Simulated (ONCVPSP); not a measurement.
**BLYP ONCV dataset for Nb (Z = 41), scalar-relativistic all-electron reference.**

Input for ONCVPSP 4.0.1:

```
# ATOM AND REFERENCE CONFIGURATION
# atsym  z   nc   nv     iexc    psfile
  Nb 41.00    8    1  -106131      upf
#
#   n    l    f
    1    0    2.00
    2    0    2.00
    2    1    6.00
    3    0    2.00
    3    1    6.00
    3    2   10.00
    4    0    2.00
    4    1    6.00
    4    2    4.00
#
# PSEUDOPOTENTIAL AND OPTIMIZATION
# lmax
    2
#
#   l,   rc,      ep,       ncon, nbas, qcut
    0    2.70    0.43    3    7    1.90
    1    2.75    0.36    3    7    2.90
    2    2.85    0.00    4    9    6.50
#
# LOCAL POTENTIAL
# lloc, lpopt,  rc(5),   dvloc0
    4    4    2.35    0.00
#
# VANDERBILT-KLEINMAN-BYLANDER PROJECTORs
# l, nproj, debl
    0    2    1.90
    1    2    1.20
    2    3    2.10
#
# MODEL CORE CHARGE
# icmod, fcfact, rcfact
    3    3.75    1.70
#
# LOG DERIVATIVE ANALYSIS
# epsh1, epsh2, depsh
   -2.00    5.00    0.02
#
# OUTPUT GRID
# rlmax, drl
    6.00    0.01
#
# TEST CONFIGURATIONS
# ncnf
    4
# nvcnf
#   n    l    f
    2
    4    2    4.00
    5    0    1.00
#
    1
    4    2    3.00
#
    1
    4    2    2.00
#
    2
    4    2    4.00
    5    0    0.50
#
```

Command:

```bash
oncvpsp.x < Nb.dat > Nb.out
```

The program printed (shortened: citation, most of the input echo, consistency checks and plot data are left out):

```
ONCVPSP  (Optimized Norm-Conservinng Vanderbilt PSeudopotential)
scalar-relativistic version 4.0.1

#   n    l    f        energy (Ha)
    1    0    2.00    -6.9157665E+02
    2    0    2.00    -9.6933951E+01
    2    1    6.00    -8.6589816E+01
    3    0    2.00    -1.6356633E+01
    3    1    6.00    -1.2976424E+01
    3    2   10.00    -7.4475660E+00
    4    0    2.00    -2.3804839E+00
    4    1    6.00    -1.5028818E+00
    4    2    4.00    -3.4066925E-01

Reference configufation results
  iterations    27
  all-electron total energy (Ha)   -3.81988851D+03

Begin loop to  construct optimized pseudo wave functions
and semi-local pseudopoentials for all angular momenta

WARNING wellstate: moderately localized bound state found for n= 5 l=  0
WARNING scattering state with energy  0.05000000
WARNING will be used for the first projector

   Wellstate for l =  0  n =  6
     eigenvalue =   0.0500
     asymptotic potential =   0.5500
     half-point radius =  7.8194

   Wellstate for l =  0  n =  7
     eigenvalue =   1.9500
     asymptotic potential =   2.4500
     half-point radius =  4.3269

Calculating optimized projector #   1

 for l=   0

    Fraction of norm inside rc  0.157495
    Optimizing pswf for qcut=   1.90 a_B^-1,  ecut=   1.81 Ha
    Residual kinetic energy error=  7.10D-03 Ha

    Energy error per electron        Cutoff
         Ha          eV             Ha
         0.01000     0.27211        1.62
         0.00100     0.02721        8.17
         0.00010     0.00272       18.99
         0.00001     0.00027       35.75

Calculating optimized projector #   2

 for l=   0

    Fraction of norm inside rc  0.153899
    Optimizing pswf for qcut=   1.90 a_B^-1,  ecut=   1.81 Ha
    Residual kinetic energy error=  2.24D-01 Ha

    Energy error per electron        Cutoff
         Ha          eV             Ha
         0.01000     0.27211        7.54
         0.00100     0.02721       21.49
         0.00010     0.00272       26.16
         0.00001     0.00027       35.85

WARNING wellstate: moderately localized bound state found for n= 5 l=  1
WARNING scattering state with energy  0.05000000
WARNING will be used for the first projector

   Wellstate for l =  1  n =  6
     eigenvalue =   0.0500
     asymptotic potential =   0.5500
     half-point radius = 10.6634

   Wellstate for l =  1  n =  7
     eigenvalue =   1.2500
     asymptotic potential =   1.7500
     half-point radius =  5.5825

Calculating optimized projector #   1

 for l=   1

    Fraction of norm inside rc  0.104113
    Optimizing pswf for qcut=   2.90 a_B^-1,  ecut=   4.21 Ha
    Residual kinetic energy error=  2.65D-05 Ha

    Energy error per electron        Cutoff
         Ha          eV             Ha
         0.01000     0.27211        0.96
         0.00100     0.02721        2.41
         0.00010     0.00272        3.60
         0.00001     0.00027       18.75

Calculating optimized projector #   2

 for l=   1

    Fraction of norm inside rc  0.158779
    Optimizing pswf for qcut=   2.90 a_B^-1,  ecut=   4.21 Ha
    Residual kinetic energy error=  5.48D-03 Ha

    Energy error per electron        Cutoff
         Ha          eV             Ha
         0.01000     0.27211        3.85
         0.00100     0.02721       25.25
         0.00010     0.00272       39.85
         0.00001     0.00027       85.83

   Wellstate for l =  2  n =  7
     eigenvalue =   1.7593
     asymptotic potential =   2.2593
     half-point radius =  5.4323

   Wellstate for l =  2  n =  8
     eigenvalue =   3.8593
     asymptotic potential =   4.3593
     half-point radius =  4.7124

Calculating optimized projector #   1

 for l=   2

    Fraction of norm inside rc  0.815355
    Optimizing pswf for qcut=   6.51 a_B^-1,  ecut=  21.16 Ha
    Residual kinetic energy error=  2.35D-09 Ha

    Energy error per electron        Cutoff
         Ha          eV             Ha
         0.01000     0.27211        9.39
         0.00100     0.02721       12.22
         0.00010     0.00272       14.51
         0.00001     0.00027       16.40

Calculating optimized projector #   2

 for l=   2

    Fraction of norm inside rc  0.194296
    Optimizing pswf for qcut=   6.51 a_B^-1,  ecut=  21.16 Ha
    Residual kinetic energy error=  1.05D-07 Ha

    Energy error per electron        Cutoff
         Ha          eV             Ha
         0.01000     0.27211       10.88
         0.00100     0.02721       13.89
         0.00010     0.00272       16.32
         0.00001     0.00027       18.28

Calculating optimized projector #   3

 for l=   2

    Fraction of norm inside rc  0.159900
    Optimizing pswf for qcut=   6.51 a_B^-1,  ecut=  21.16 Ha
    Residual kinetic energy error=  3.02D-06 Ha

    Energy error per electron        Cutoff
         Ha          eV             Ha
         0.01000     0.27211       13.57
         0.00100     0.02721       16.22
         0.00010     0.00272       18.30
         0.00001     0.00027       20.16

Construct Vanderbilt / Kleinmman-Bylander projectors

B matrix Hermiticity error, ll=   0
   1   2    6.6036E-05

  Orthonormal projector coefficients  4.1426E+00  1.2885E+00

B matrix Hermiticity error, ll=   1
   1   2    3.1704E-05

  Orthonormal projector coefficients  2.7110E+00  6.7601E-01

B matrix Hermiticity error, ll=   2
   1   2    8.5890E-05
   1   3   -1.6056E-04
   2   3    9.6858E-05

  Orthonormal projector coefficients -2.7219E+00 -1.1009E+00 -1.6674E-01

Model core correction analysis
  based on d2Exc/dn_idn_j

d2excae - all-electron derivatives

   -1.845217D-02

d2excps - pseudofunction derivatives with no core correction

   -3.627665D-02

rms 2nd derivative error    1.782447E-02

rmatch, rhocmatch    1.9496    0.4870

Teter function model core charge with specified parameters

d2excps - pseudofunction derivatives with core correction

   -2.210610D-02

rms 2nd derivative error    3.653933E-03

Pseudoatom total energy   -4.688718

Diagnostic tests using Vanderbilt-Kleinman-Bylander pseudopotentials
  1 or more projectors used as specified by nproj input data

   l    rcore       rmatch      e in        delta e   norm test  slope test

   0   2.7091339   2.7913891   0.0500000   0.0001309   1.0001013   1.0001013
   0   2.7091339   2.7913891   1.9500000   0.0000299   1.0003018   1.0003018

   1   2.7581915   2.8419361   0.0500000  -0.0000864   0.9998635   0.9998635
   1   2.7581915   2.8419361   1.2500000   0.0001389   1.0003361   1.0003361

   2   2.8589878   2.9457928  -0.3406692  -0.0000004   1.0000287   1.0000327
   2   2.8589878   2.9457928   1.7593307   0.0000048   1.0001107   1.0001107
   2   2.8589878   2.9457928   3.8593307   0.0000679   1.0001592   1.0001592

 Testing for bound ghosts
   n   l    E NL Schr. Eq   E Basis Diag.   E Cutoff

   1   0       -0.351962       -0.350210     25.73

   2   1       -0.215609       -0.207131     28.98

   3   2       -0.340670       -0.340563     67.87

 Testing for highly-localized positive-energy ghosts
       l    <radius>/rc     E Basis Diag.   E Cutoff

       0        0.364161        2.204165     25.73  WARNING - GHOST(+)

Test configuration 0

   n   l     f        eae           eps        diff
   1   0  2.0000 -691.57664777
   2   0  2.0000  -96.93395149
   2   1  6.0000  -86.58981573
   3   0  2.0000  -16.35663317
   3   1  6.0000  -12.97642411
   3   2 10.0000   -7.44756604
   4   0  2.0000   -2.38048394
   4   1  6.0000   -1.50288182
   4   2  4.0000   -0.34066925   -0.34066964   -3.88D-07

    Total energies and differences
      AE_ref= -3.81988851D+03  AE_tst= -3.81988851D+03  dif=  0.00D+00
      PS_ref= -4.68871842D+00  PS_tst= -4.68871842D+00  dif= -1.07D-14
      PSP excitation error=  1.07D-14

Test configuration 1

   n   l     f        eae           eps        diff
   1   0  2.0000 -691.33668700
   2   0  2.0000  -96.69756898
   2   1  6.0000  -86.35319279
   3   0  2.0000  -16.11945853
   3   1  6.0000  -12.73926980
   3   2 10.0000   -7.21068194
   4   0  2.0000   -2.14165095
   4   1  6.0000   -1.26308035
   4   2  4.0000   -0.10724814   -0.10402121    3.23D-03
   5   0  1.0000   -0.14436269   -0.14059980    3.76D-03

    Total energies and differences
      AE_ref= -3.81988851D+03  AE_tst= -3.82013357D+03  dif= -2.45D-01
      PS_ref= -4.68871842D+00  PS_tst= -4.93203513D+00  dif= -2.43D-01
      PSP excitation error= -1.75D-03

Test configuration 2

   n   l     f        eae           eps        diff
   1   0  2.0000 -691.99015101
   2   0  2.0000  -97.35188513
   2   1  6.0000  -87.00740191
   3   0  2.0000  -16.77235282
   3   1  6.0000  -13.39213219
   3   2 10.0000   -7.86368991
   4   0  2.0000   -2.78574089
   4   1  6.0000   -1.90163580
   4   2  3.0000   -0.69954653   -0.70789254   -8.35D-03

    Total energies and differences
      AE_ref= -3.81988851D+03  AE_tst= -3.81937438D+03  dif=  5.14D-01
      PS_ref= -4.68871842D+00  PS_tst= -4.17073522D+00  dif=  5.18D-01
      PSP excitation error= -3.85D-03

Test configuration 3

   n   l     f        eae           eps        diff
   1   0  2.0000 -692.48985312
   2   0  2.0000  -97.85861689
   2   1  6.0000  -87.51366109
   3   0  2.0000  -17.27324338
   3   1  6.0000  -13.89297585
   3   2 10.0000   -8.36532674
   4   0  2.0000   -3.26311779
   4   1  6.0000   -2.36868989
   4   2  2.0000   -1.12105910   -1.14023185   -1.92D-02

    Total energies and differences
      AE_ref= -3.81988851D+03  AE_tst= -3.81846864D+03  dif=  1.42D+00
      PS_ref= -4.68871842D+00  PS_tst= -3.25131487D+00  dif=  1.44D+00
      PSP excitation error= -1.75D-02

Test configuration 4

   n   l     f        eae           eps        diff
   1   0  2.0000 -691.45011150
   2   0  2.0000  -96.80932354
   2   1  6.0000  -86.46506035
   3   0  2.0000  -16.23162176
   3   1  6.0000  -12.85142455
   3   2 10.0000   -7.32270810
   4   0  2.0000   -2.25480593
   4   1  6.0000   -1.37681232
   4   2  4.0000   -0.21859967   -0.21636490    2.23D-03
   5   0  0.5000   -0.24389409   -0.24184065    2.05D-03

    Total energies and differences
      AE_ref= -3.81988851D+03  AE_tst= -3.82003688D+03  dif= -1.48D-01
      PS_ref= -4.68871842D+00  PS_tst= -4.83683478D+00  dif= -1.48D-01
      PSP excitation error= -2.54D-04
```

The run took about 5 s on one core of a shared server CPU.
